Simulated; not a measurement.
Match the barriers

Saddle point of CH12N2Si, singlet (CH₆Si ([CH3][SiH3]) + NH₃ + NH₃ → SiNH₅ ([NH2][SiH3]) + CH₄ + NH₃; bonds formed: Si1–N7, C2–H8, H6–N9; bonds broken: Si1–C2, H6–N7, H8–N9), PBE0-D4/def2-TZVP structure:

```
atom    x (Å)    y (Å)    z (Å)
 Si1  -0.6103   0.1970  -0.9868
  C2   1.3954  -0.5094  -0.8523
  H3  -0.9890   0.3030  -2.4386
  H4   0.0461   1.5832  -0.8382
  H5  -0.9684  -1.2877  -0.7831
  H6  -0.4838   0.1999   1.5223
  N7  -1.7908   0.6385   0.2984
  H8   0.8683  -0.2963   0.5408
  N9   0.4991  -0.1440   1.6938
 H10   1.6465  -1.5554  -0.6417
 H11   1.2503  -0.4788  -1.9441
 H12   2.2507   0.1528  -0.6743
 H13  -2.6094   0.0467   0.3732
 H14  -2.0556   1.6151   0.3430
 H15   0.4985  -1.0159   2.2087
 H16   1.0523   0.5515   2.1791
```

Program: an electronic-structure code. Basis: def2-TZVPP, with def2-QZVPP for the basis limit. Cores are frozen in the correlated methods. Extrapolation: Hartree–Fock as exp(−7.88 √X), correlation as X^−2.97. Four methods, as single points on the PBE0-D4 structures, gave these electronic barriers from the start structure: 205.4, 216.8, 249.3, 322.1 kJ/mol.

(1) The methods were, in alphabetical order, BHLYP-D4, BLYP-D4, HF, PBE0-D4. Which gave which? (A judgement: the text doesn't fix the answer.)

The T1 diagnostic stays at or below 0.010. The end structure is not quite a true minimum (one mode of 30i cm⁻¹).

Answers

(1) The calculation gives: PBE0-D4 205.4; BLYP-D4 216.8; BHLYP-D4 249.3; HF 322.1 kJ/mol. For comparison, CCSD(T) at an estimated basis limit (MP2 extrapolated from triple and quadruple zeta, plus CCSD(T) − MP2 in triple zeta) gives 231.6 kJ/mol.

Labels in which every atom is bracketed show which atoms are joined, not bond orders.

For scale, one of the runs: CCSD(T)/def2-TZVPP, 303 basis functions, launched by `dft run in.yaml --threads 8 --pin off --events-out ev --progress --plain --max-ram 19148MiB`. The run took 2.6 min on 8 CPU threads of an Arm Neoverse V2 (shared host), with 11 GiB of host memory at its peak.
